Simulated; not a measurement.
Input:

Input:
```yaml
crystal:
  periodic: [false, false, false]
  atoms:
    - {symbol: C, position_ang: [-1.53205364, 0.20257024, -0.14305090]}
    - {symbol: C, position_ang: [-0.28429961, -0.60302195, -0.43480318]}
    - {symbol: N, position_ang: [0.84794030, -0.05271356, 0.13938803]}
    - {symbol: C, position_ang: [1.79065501, 0.38217537, 0.69526916]}
    - {symbol: H, position_ang: [-1.49562287, 1.27735800, -0.43847381]}
    - {symbol: H, position_ang: [-1.77492695, 0.19674215, 0.92748200]}
    - {symbol: H, position_ang: [-2.38894340, -0.24060284, -0.66361594]}
    - {symbol: H, position_ang: [-0.12189952, -0.75484431, -1.50559893]}
basis:
  gaussian:
    orbitals: aug-cc-pVDZ
total_charge: -1
magnetization: {spin_polarized: false}
correlation: {method: ccsd_t, electrons: outside_noble_gas}
output: {forces: true}
```

Task: What final total energy does it print?

Result: -170.96461 Eh (CCSD(T)/aug-cc-pVDZ). The basis has 128 functions. The run takes roughly 80 core-seconds.

It need not be the lowest isomer of its formula. Whether it binds its extra electron was not tested at this geometry.
